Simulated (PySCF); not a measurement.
**Computed properties of GeH3, SMILES [GeH3+], charge +1**

GeH3, SMILES [GeH3+], charge +1. Geometry: B3LYP-D3(BJ)/def2-TZVPD. Other conformers were not sampled. All values are computed for the isolated molecule unless a solvent is named; none is compared with measurement here.

**Structure.** The optimised structure has D3h symmetry. All 6 harmonic modes at B3LYP-D3(BJ)/def2-TZVPD (PySCF) are real, so it is a minimum.

**Vibrations.** The strongest infrared lines (harmonic, unscaled, degenerate partners summed) lie at 851 cm⁻¹ (70 km/mol, H 98 %), 795 cm⁻¹ (20 km/mol, H 96 %). The softest mode is at 795 cm⁻¹ and the zero-point energy is 13.1 kcal/mol.

**Electronic structure.** PBE0/def2-TZVPD (PySCF) places the frontier levels at -17.27 and -10.05 eV, a gap of 7.22 eV and a mean polarisability of 22.7 bohr³. PBE/def2-TZVPD (PySCF) at the same geometry gives -15.96 and -11.07 eV, so its gap is 2.33 eV narrower. An orbital gap is neither the optical nor the fundamental gap.

**Excitations.** TDDFT-ωB97X/def2-TZVPD (PySCF) has S1 at 5.48 eV (226 nm, f = 0.000, dark); the most intense of the 10 singlets computed lies at 12.30 eV (f = 1.96). Strengths of degenerate partners are summed. T1 (TDA) is at 4.97 eV. TDDFT-PBE/def2-TZVPD (PySCF) puts S1 at 5.11 eV. No vertical singlet excitation falls in the visible range (under 3.1 eV).

**NMR.** GIAO shifts at HF/pcSseg-2 (PySCF) (non-relativistic, atoms alike by connectivity averaged): ¹H at 8.6 ppm against TMS.
